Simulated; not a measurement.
Results of a calculation; reference values are marked as such.
Question: All-electron atom: U2+ in [Rn] 5f4 (the NIST ground configuration). Level of theory: scalar-relativistic Kohn-Sham, PBEsol, spin-polarised, spherical densities, point nucleus; open shells are filled with parallel spins first (spin-orbit coupling, left out, can overturn this in heavy ions) (a radial shooting solver on a logarithmic mesh with Libxc functionals). Some entries of the table are withheld. Estimate them.

orbital  occ.  eigenvalue (eV)  <r^2> (bohr^2)  <1/r> (bohr^-1)
1s down     1        -116082.3       0.0002613            123.0
1s up       1        -116082.3       0.0002613            123.0
2s up       1        -21711.54        0.003906            28.97
2s down     1        -21711.54        0.003906            28.97
2p up       3        -18028.47        0.003497            24.15
2p down     3        -18028.47        0.003497            24.15
3s up       1        -5487.791         0.02503            10.67
3s down     1        -5487.482         0.02503            10.67
3p up       3        -4466.023         0.02687            9.317
3p down     3        -4465.702         0.02686            9.318
3d up       5        -3582.471         0.02237            8.646
3d down     5        -3582.220         0.02237            8.646
4s up       1        -1404.330          0.1156            4.656
4s down     1        -1404.115          0.1156            4.656
4p up       3        -1070.737          0.1351            4.092
4p down     3        -1070.551          0.1351            4.091
4d up       5        -736.0410          0.1475            3.696
4d down     5        -735.8399          0.1475            3.696
4f up       7        -381.1930          0.1473            3.352
4f down     7        -380.8842          0.1473            3.352
5s up       1        -319.0907          0.4979            2.096
5s down     1        -318.0337          0.4963            2.100
5p up       3        -216.2318          0.6359            1.805
5p down     3        -214.8067          0.6332            1.810
5d up       5        -108.4647          0.8949              (1)
5d down     5        -106.6190          0.8900              (2)
6s up       1         -58.9832           2.452           0.8879
6s down     1         -56.8453           2.477           0.8829
6p up       3         -34.7661             (3)           0.7038
6p down     3         -33.0138             (4)           0.6952
5f up       4              (5)           2.888           0.8876
5f down     0              (6)           3.135           0.8704

Answer: 
(1) 5d up <1/r> (bohr^-1): 1.491
(2) 5d down <1/r> (bohr^-1): 1.496
(3) 6p up <r^2> (bohr^2): 3.758
(4) 6p down <r^2> (bohr^2): 3.843
(5) 5f up eigenvalue (eV): -14.1226
(6) 5f down eigenvalue (eV): -12.1430

Timing: the calculation behind this took 0.39 s of wall time on one thread (processor not recorded).
